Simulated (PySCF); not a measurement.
Bonds: Mo1-N2 1.722 Å, Mo1-N4 1.723 Å, Mo1-O6 1.889 Å, Mo1-O8 1.889 Å. N2 carries H3; N4 carries H5; O6 carries H7; O8 carries H9.

Geometry: PBE0-D3(BJ)/def2-SVP; GIAO shifts from PySCF 2.14, gas phase, scalar relativity only through the core potential, averaged over equivalent atoms.

At KT2/pcSseg-1 (def2-TZVP on Mo) (128 basis functions, 16 s wall time on 1 thread of an Arm Neoverse V1, shared host):
| atoms | δ (ppm) |
| --- | --- |
| N2/N4 | 373.4 |
| H3/H5 | 8.62 |
| H7/H9 | 6.69 |
| O6/O8 | 216.4 |

References, each an isolated molecule treated in the same way: $^{15}$N (264.30 ppm) vs NH3; $^{1}$H (31.18 ppm) against TMS; $^{17}$O (330.66 ppm) vs H2O.

Task: What do these become at PBE0/pcSseg-1 (def2-TZVP on Mo)?

Result: 
```tsv
atoms	δ at PBE0/pcSseg-1 (def2-TZVP on Mo)	change
N2/N4	410.9	+37.5
H3/H5	8.82	+0.20
H7/H9	6.44	-0.25
O6/O8	207.3	-9.1
```

Referencing at the same level of theory: $^{15}$N (σref 265.67) against NH3; $^{1}$H (σref 31.27) against TMS; $^{17}$O (σref 334.56) against H2O.

The largest change is at N2/N4 (nitrogen bonded to Mo, H). Cost: 128 basis functions, 10 s wall time on 1 thread of an Arm Neoverse V1, shared host.

Mo is described by an effective core potential, so it has no shielding of its own here; spin–orbit effects on the atoms bonded to it, which can be large, are absent, and the values of these neighbours are rough. Experimental scales use liquid or dissolved standards, which lie at an offset from isolated NH3 (liquid NH3: subtract about 20 ppm) and H2O (liquid H2O: subtract about 36 ppm). Unscaled 15N shifts of sp2 nitrogen come out 20 to 40 ppm too high even then.
